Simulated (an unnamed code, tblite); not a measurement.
Cost and result up the ladder for tetraphenylgermane, `c1cc[c]([Ge]([c]2ccccc2)([c]2ccccc2)[c]2ccccc2)cc1` (45 atoms). Charge 0, multiplicity 1. Geometry: PBE-D4/def2-SVP.

```tsv
atom	x (Å)	y (Å)	z (Å)
C1	3.9260	-2.6693	-0.6376
C2	3.3825	-1.9492	-1.7134
C3	2.2418	-1.1529	-1.5207
C4	1.6283	-1.0674	-0.2523
Ge5	0.0002	-0.0004	-0.0003
C6	-1.5686	-1.0462	-0.5460
C7	-2.8520	-0.7263	-0.0529
C8	-3.9819	-1.4466	-0.4737
C9	-3.8417	-2.4987	-1.3927
C10	-2.5698	-2.8297	-1.8871
C11	-1.4416	-2.1088	-1.4647
C12	0.1276	1.6244	-1.0943
C13	1.3608	2.2950	-1.2428
C14	1.4466	3.4812	-1.9900
C15	0.2986	4.0109	-2.6006
C16	-0.9332	3.3509	-2.4638
C17	-1.0165	2.1649	-1.7171
C18	-0.1863	0.4883	1.8916
C19	-0.7505	-0.4179	2.8153
C20	-0.8476	-0.0867	4.1767
C21	-0.3836	1.1580	4.6313
C22	0.1762	2.0697	3.7217
C23	0.2718	1.7367	2.3612
C24	2.1873	-1.7925	0.8206
C25	3.3273	-2.5894	0.6301
H26	4.8214	-3.2925	-0.7870
H27	3.8524	-2.0049	-2.7079
H28	1.8307	-0.5821	-2.3696
H29	-2.9722	0.0903	0.6779
H30	-4.9771	-1.1872	-0.0798
H31	-4.7266	-3.0657	-1.7214
H32	-2.4556	-3.6577	-2.6042
H33	-0.4465	-2.3824	-1.8516
H34	2.2706	1.8818	-0.7773
H35	2.4155	3.9931	-2.0994
H36	0.3649	4.9399	-3.1880
H37	-1.8346	3.7608	-2.9457
H38	-1.9864	1.6498	-1.6230
H39	-1.1291	-1.3930	2.4674
H40	-1.2922	-0.8022	4.8861
H41	-0.4612	1.4197	5.6981
H42	0.5364	3.0489	4.0741
H43	0.7036	2.4632	1.6537
H44	1.7305	-1.7288	1.8216
H45	3.7539	-3.1489	1.4773
```

The unnamed code on 2 threads of AMD EPYC 7R13 on a shared host and a share (18 GiB) of an NVIDIA H100 80GB HBM3; xTB runs through tblite. Times are rough, summed over both states, and most runs start from the orbitals of an earlier one. PBE0-D4/def2-TZVP serves as the yardstick here, not as an exact answer. The other state is a doublet.

The xTB rows come from tblite. Single mean-field runs in def2-TZVP are fitted with def2-universal-jkfit. HOMO above LUMO, or a gap near zero within one spin, warns that the state may not be the lowest or that an electron is smeared out.

Raw xTB energies of ions are shifted by several eV.

| level | functions | vertical IE (eV) | difference from PBE0-D4/def2-TZVP (eV) | remarks |
| --- | --- | --- | --- | --- |
| PBE0-D4/def2-TZVP (with forces) | 912 | 8.30 | 0.00 | – |
| PBE-D4/def2-TZVP | 912 | 7.81 | -0.49 | gap within one spin near zero (+1 doublet) |
| GFN2-xTB | 125 | 12.18 | 3.88 | – |
| GFN1-xTB | 145 | 13.17 | 4.87 | – |

**Question.** Estimate how long each takes.

**Answer.** PBE-D4/def2-TZVP 54 s; PBE0-D4/def2-TZVP (with forces) 71 s. On shared hardware such times vary by a factor of up to 3.
